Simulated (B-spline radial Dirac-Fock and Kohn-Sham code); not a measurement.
Level of theory: relaxed Dirac-Fock hole states (ΔSCF) with Breit and QED corrections and a finite nucleus; an atomic code on a B-spline grid. Free atoms and ions in their tabulated ground configurations, energies from the vacuum level.

Question: Order these levels by binding energy, lowest first.
A. Pa⁵⁺ 5s
B. Db²⁺ 5p3/2
C. Se⁷⁺ 3p1/2
D. Es⁵⁺ 5d5/2
E. Cm³⁺ 5d3/2
F. C⁺ 1s

Answer: E (163.6 eV), D (208.0 eV), C (301.8 eV), F (315.7 eV), B (369.9 eV), A (376.7 eV).

Question: Order these levels by binding energy, lowest first.
A. Fr⁶⁺ 3s
B. Fr⁴⁺ 3p3/2
C. In²⁺ 2p1/2
D. Bh³⁺ 3p3/2
E. Mt⁷⁺ 3d3/2
F. Fm⁵⁺ 3s

Answer: B (3713.3 eV), C (3966.8 eV), A (4733.0 eV), E (6218.2 eV), D (6565.3 eV), F (7293.9 eV).

Question: Order these levels by binding energy, lowest first.
A. Os⁶⁺ 4f5/2
B. Cu⁷⁺ 3s
C. Kr 3p1/2
D. As⁶⁺ 3d
E. Cd⁴⁺ 4p3/2
F. Dy²⁺ 4d3/2

Answer: E (132.7 eV), A (145.8 eV), D (149.8 eV), F (185.1 eV), C (225.0 eV), B (290.0 eV).

Question: Order these levels by binding energy, lowest first.
A. Tb⁶⁺ 3d3/2
B. Nd²⁺ 3s
C. Ir³⁺ 3d5/2
D. No⁷⁺ 4d5/2
E. Ba³⁺ 3p1/2
F. Au⁵⁺ 3d5/2

Answer: E (1176.2 eV), D (1202.8 eV), A (1365.0 eV), B (1597.6 eV), C (2086.5 eV), F (2289.6 eV).

Question: Order these levels by binding energy, lowest first.
A. W 2s
B. Tl²⁺ 2s
C. Bi⁵⁺ 2s
D. Kr⁺ 1s
E. Pt⁶⁺ 2s
F. Tl⁶⁺ 2p3/2

Answer: A (12114.6 eV), F (12752.8 eV), E (13989.1 eV), D (14339.5 eV), B (15378.8 eV), C (16459.8 eV).

Values without a named source are computed, but for edge energies of neutral atoms, which are taken from tables.
